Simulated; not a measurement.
C$_{2}$H$_{6}$Al$_{2}$F$_{4}$, singlet, at a GFN2-xTB geometry (such geometries of metal compounds can be far from the true shape); CCSD(T)/STO-3G.

The input:
Input:
```yaml
crystal:
  periodic: [false, false, false]
  atoms:
    - {symbol: Al, position_ang: [1.25537555, -0.04520550, 0.01841484]}
    - {symbol: Al, position_ang: [-1.25542875, 0.04521618, 0.01430249]}
    - {symbol: C, position_ang: [-0.08384632, 1.75854606, -0.19075182]}
    - {symbol: H, position_ang: [0.88234424, 2.03687963, 0.27891306]}
    - {symbol: H, position_ang: [-0.80184652, 2.46316570, 0.25456678]}
    - {symbol: H, position_ang: [-0.00085581, 2.03168938, -1.24984540]}
    - {symbol: F, position_ang: [1.95803689, 0.04930675, 1.50313152]}
    - {symbol: F, position_ang: [2.19298523, 0.17648401, -1.31401683]}
    - {symbol: C, position_ang: [0.08446437, -1.75867018, -0.18932952]}
    - {symbol: H, position_ang: [-0.88324881, -2.03669797, 0.27737232]}
    - {symbol: H, position_ang: [0.80101176, -2.46299805, 0.25878191]}
    - {symbol: H, position_ang: [0.00491839, -2.03250526, -1.24850878]}
    - {symbol: F, position_ang: [-1.96291507, -0.04832707, 1.49678753]}
    - {symbol: F, position_ang: [-2.18870037, -0.17734453, -1.32102635]}
basis:
  gaussian:
    orbitals: STO-3G
magnetization: {spin_polarized: false}
correlation: {method: ccsd_t}
```

Output, abridged:

```
Functional definition: HF
709 factors; integrals over basis functions are off by at most 6.2e-5 eV
mean field evaluation 1: about -25807.3697 eV, gradient 3.9e1 eV
mean field evaluation 2: about -25807.4983 eV, gradient 3.9e1 eV
mean field evaluation 4: about -25814.2825 eV, gradient 2.3e0 eV
mean field evaluation 8: about -25814.3116 eV, gradient 3.6e-2 eV
mean field evaluation 16: about -25814.1534 eV, gradient 5.3e-1 eV
mean field -25814.31156284 eV, -948.6584523657 hartree, gradient 9.8e-7 eV, S^2 0.000000; 0 other end points of the search recorded, 0 dependent functions left out
16 core orbitals not correlated
reference -25814.31156284 eV, -948.6584523657 hartree; 24, 24 occupied and 14, 14 virtual orbitals, 709 factors
second order -6.17552229 eV of doubles, -0.00000000 eV of singles
cycle   1  -7.02154975 eV  change   -8.5e-1 eV  update   1.1e-1
cycle   2  -7.53188839 eV  change   -5.1e-1 eV  update   3.6e-2
cycle   3  -7.66441369 eV  change   -1.3e-1 eV  update   1.8e-2
cycle   4  -7.67256547 eV  change   -8.2e-3 eV  update   2.9e-3
cycle   5  -7.67359905 eV  change   -1.0e-3 eV  update   1.2e-3
cycle   6  -7.67389799 eV  change   -3.0e-4 eV  update   3.2e-4
cycle   7  -7.67389332 eV  change    4.7e-6 eV  update   1.2e-4
cycle   8  -7.67384529 eV  change    4.8e-5 eV  update   4.6e-5
perturbative correction -0.28338572 eV, -0.0104142331 hartree
Total energy: -25822.26879386 eV, -948.9508752118 hartree
```
